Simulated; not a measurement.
All-electron atom: At2+ in [Hg] 6p3.

All-electron calculation, Dirac Kohn-Sham, PBE, spin-unpolarised, spherical densities, point nucleus; open shells fill j = l - 1/2 first. Program: a radial shooting solver on a logarithmic mesh with Libxc functionals.

Energy parts (eV):
part                       energy
total                  -623866.94
kinetic                 736918.89
electron-nucleus      -1586301.84
Hartree                 236812.90
exchange-correlation    -11296.89

Orbitals (lengths in bohr, moments of r in powers of bohr; <r^-3> diverges for s and p1/2; r(90%) holds 90 % of the orbital's charge):
orbital  occ.  eigenvalue (eV)  <r^-3>   <1/r>  r(90%)  small-component weight
1s1/2       2        -95776.79       -   107.4  0.0281                1.06e-01
2s1/2       2        -17361.17       -   26.72   0.100                2.47e-02
2p1/2       2        -16692.75       -   26.64  0.0872                2.48e-02
2p3/2       4        -14091.98   26570   20.80  0.0995                2.15e-02
3s1/2       2        -4248.965       -   9.780   0.244                8.35e-03
3p1/2       2        -3947.038       -   9.682   0.235                8.30e-03
3p3/2       4        -3360.716    6369   8.149   0.259                7.36e-03
3d3/2       4        -2870.833    1123   8.051   0.233                7.25e-03
3d5/2       6        -2747.592   901.4   7.719   0.240                7.00e-03
4s1/2       2        -1014.619       -   4.167   0.520                2.92e-03
4p1/2       2        -882.2722       -   4.054   0.527                2.82e-03
4p3/2       4        -735.8523    1601   3.526   0.576                2.46e-03
4d3/2       4        -521.8273   258.9   3.334   0.595                2.26e-03
4d5/2       6        -494.5343   202.8   3.218   0.610                2.17e-03
4f5/2       6        -215.6676   46.53   2.906   0.653                1.81e-03
4f7/2       8        -209.1736   43.93   2.861   0.662                1.78e-03
5s1/2       2        -204.0913       -   1.771    1.12                8.36e-04
5p1/2       2        -156.8639       -   1.652    1.20                7.46e-04
5p3/2       4        -127.0423   322.5   1.458    1.32                6.29e-04
5d3/2       4         -59.9940   38.12   1.199    1.63                4.43e-04
5d5/2       6         -56.0649   29.24   1.156    1.69                4.17e-04
6s1/2       2         -36.5639       -  0.6864    2.71                1.62e-04
6p1/2       2         -25.3563       -  0.5856    3.18                1.19e-04
6p3/2       1         -21.6369   39.42  0.5184    3.54                9.55e-05

The highest occupied level is 6p3/2 at -21.637 eV. For comparison, the ionisation energy in NIST's Atomic Spectra Database is 26.58 eV (semi-empirical). In exact Kohn-Sham theory the highest level is minus the ionisation energy, but local and semilocal functionals leave it too shallow, through self-interaction and a potential that decays too fast; potentials with the right tail come closer. The density falls to 0.001 e/bohr^3 at r = 3.98 bohr. Summed over all electrons, <r^2> = 53.46 bohr^2, which gives a Langevin (diamagnetic) susceptibility term of -42.3 x 10^-6 cm^3/mol.

Beside tabulated values, note that spin-unpolarised runs miss the spin-polarisation part of the exchange energy of open shells.

Time and hardware: the calculation behind this took 0.26 s of wall time on one thread (processor not recorded).
